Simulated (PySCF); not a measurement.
C₆H₁₂AsP.
Structure used (PBE0-D3(BJ)/def2-SVP), in Å, numbered top down from 1:
```
atom  x, y, z in Å
C1    -1.932   -1.586   -0.056
As2   -1.087    0.057    0.629
C3    -2.334    1.334   -0.210
P4     0.531    0.151   -1.079
C5     1.562   -1.243   -0.483
C6     2.515   -0.878    0.386
C7     2.536    0.571    0.779
C8     1.745    1.340   -0.283
H9    -1.315   -2.453    0.217
H10   -2.919   -1.699    0.419
H11   -2.058   -1.555   -1.148
H12   -3.303    1.284    0.310
H13   -2.478    1.116   -1.278
H14   -1.938    2.354   -0.100
H15    1.410   -2.274   -0.816
H16    3.217   -1.591    0.832
H17    2.061    0.673    1.773
H18    3.563    0.960    0.889
H19    2.415    1.671   -1.094
H20    1.241    2.236    0.107
```

All values: PBE0/pcSseg-1 (PySCF, non-relativistic), on one gas-phase PBE0-D3(BJ)/def2-SVP geometry that isn't relaxed in the solvent. The solvent is an IEF-PCM continuum (van der Waals radii × 1.2). Specific hydrogen bonds and non-electrostatic terms are outside this model. Spin–orbit coupling is left out although an atom past zinc is present.

Gas phase at PBE0/pcSseg-1: HOMO -5.88 eV, LUMO -0.47 eV, dipole 0.70 D.

Problem. What does the continuum do to the energy, the frontier levels and the dipole at PBE0/pcSseg-1 in tetrahydrofuran and dichloromethane?

Solution. 
| solvent | ε | E(solvent) − E(gas) (kcal/mol) | polarisation term (kcal/mol) | distortion of the solute (kcal/mol) | HOMO (eV) | LUMO (eV) | dipole (D) |
| --- | --- | --- | --- | --- | --- | --- | --- |
| tetrahydrofuran | 7.426 | -3.04 | -3.37 | 0.33 | -5.95 | -0.45 | 0.90 |
| dichloromethane | 8.93 | -3.17 | -3.53 | 0.36 | -5.95 | -0.45 | 0.91 |

The first energy column is the sum of the next two and covers electrostatics alone. From tetrahydrofuran to dichloromethane the lowering changes by a factor 1.04, Onsager's factor (ε − 1)/(2ε + 1) by 1.04 and ε itself by 1.2.

Problem. Give the dipole vector in the frame of the coordinates (D, pointing from negative to positive charge), gas and dichloromethane.

Solution. Gas (0.31, 0.02, 0.63), solvent (0.35, 0.09, 0.83). Its length changes by +30 % and its direction by 5°.

Problem. Which Hirshfeld charges (PBE0/pcSseg-1) respond most in dichloromethane (means over atoms taken as equivalent)?

Solution. 
```csv
atoms,environment,gas (e),solvent (e),change
P4,three-coordinate phosphorus,+0.077,+0.056,-0.021
As2,arsenic bonded to 2 C and P,+0.157,+0.144,-0.013
H16,vinylic hydrogen,+0.050,+0.055,+0.005
C5,alkene CH carbon,-0.115,-0.120,-0.005
H19/H20,methylene hydrogen,+0.037,+0.041,+0.004
H15,vinylic hydrogen,+0.045,+0.048,+0.003
H17/H18,methylene hydrogen,+0.041,+0.044,+0.003
H9 (×6),methyl hydrogen,+0.036,+0.038,+0.002
C8,sp3 carbon bound to phosphorus,-0.115,-0.114,+0.001
C1/C3,methyl carbon,-0.179,-0.179,0.000
C7,allylic carbon,-0.072,-0.071,+0.001
C6,alkene CH carbon,-0.040,-0.040,0.000
```

Problem. How do the nuclear quadrupole coupling constants eQVzz/h respond in dichloromethane?

Solution. 
```tsv
nucleus	Q (barn)	gas (MHz)	solvent (MHz)	η gas	η solvent
75As at As2	0.314	-179.35	-177.40	0.04	0.03
```

Cost: 3 timed runs behind this (PBE0/pcSseg-1 NMR shielding; inputs of 20 atoms) took 44 to 56 s of wall time each, on one thread of Arm Neoverse V2. The hosts were shared, so the times are rough.
